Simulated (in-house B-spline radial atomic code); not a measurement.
Whole-atom quantities along the 74-electron series, configuration [Xe] 4f14 5d6. Breit and QED terms are first order and not part of the total energy; the density at the nucleus is averaged over the nuclear charge. Computed with a radial B-spline atomic code at the basis-set limit: Dirac-Hartree-Fock, average of the configuration, finite nuclei.

```tsv
ion	Z	E/Z² (Eh)	Σ<r²> (bohr²)	n(0)/Z³ (bohr⁻³)	Lamb diamagnetic shielding (ppm)	repulsion over attraction	Breit energy (eV)	self-energy (eV)	vacuum polarisation (eV)	Dirac less non-relativistic energy (Eh)
Pa17+	91	-3.2826	14.403	6.6869	13470.1	0.12758	955.56	879.21	-204.35	-2265.94
U18+	92	-3.302	13.739	6.9186	13719.3	0.1262	994.11	921.61	-217.37	-2386.76
Np19+	93	-3.3216	13.123	7.3546	13974.4	0.1248	1034.03	966.03	-231.78	-2514.35
Pu20+	94	-3.3411	12.55	7.618	14231.8	0.12341	1075.08	1012.47	-246.54	-2646.46
Am21+	95	-3.3608	12.016	8.0077	14494.8	0.12202	1117.52	1061.08	-262.6	-2785.33
Cm22+	96	-3.3806	11.516	8.5125	14763.6	0.12062	1161.38	1111.95	-280.04	-2931.17
Bk23+	97	?	?	?	?	?	?	?	?	?
Cf24+	98	-3.4203	10.61	9.4302	15314.4	0.11783	1253.22	1220.61	-317.86	-3241.71
Es25+	99	-3.4404	10.198	9.9426	15598	0.11644	1301.36	1278.64	-338.74	-3407.68
Fm26+	100	?	?	?	?	?	?	?	?	?
Md27+	101	?	?	?	?	?	?	?	?	?
No28+	102	-3.5014	9.0982	11.659	16484.7	0.11228	1455.24	1469.46	-410.25	-3951.74
```

Fill in the row of Bk23+.

E/Z² (Eh): -3.4004; Σ<r²> (bohr²): 11.049; n(0)/Z³ (bohr⁻³): 8.9709; Lamb diamagnetic shielding (ppm): 15036.5; repulsion over attraction: 0.11922; Breit energy (eV): 1206.59; self-energy (eV): 1165.09; vacuum polarisation (eV): -298.38; Dirac less non-relativistic energy (Eh): -3083.1.

Fill in the row of Fm26+.

E/Z² (Eh): -3.4606; Σ<r²> (bohr²): 9.8098; n(0)/Z³ (bohr⁻³): 10.455; Lamb diamagnetic shielding (ppm): 15887.1; repulsion over attraction: 0.11505; Breit energy (eV): 1351.02; self-energy (eV): 1339.33; vacuum polarisation (eV): -360.92; Dirac less non-relativistic energy (Eh): -3580.9.

Fill in the row of Md27+.

E/Z² (Eh): -3.4809; Σ<r²> (bohr²): 9.4438; n(0)/Z³ (bohr⁻³): 11.037; Lamb diamagnetic shielding (ppm): 16182.7; repulsion over attraction: 0.11366; Breit energy (eV): 1402.3; self-energy (eV): 1402.88; vacuum polarisation (eV): -384.76; Dirac less non-relativistic energy (Eh): -3762.21.

With what power of Z does the column «Σ<r²> (bohr²)» change over this range?

A fit of the logarithm of its size against log Z from Z = 91 to 102 has slope -4.02. Unscreened non-relativistic hydrogenic orbitals would give -2.

Run times: 24 timed runs behind this took 0.07 to 3.7 s of wall time each (median 0.48 s), on one thread (processor not recorded).
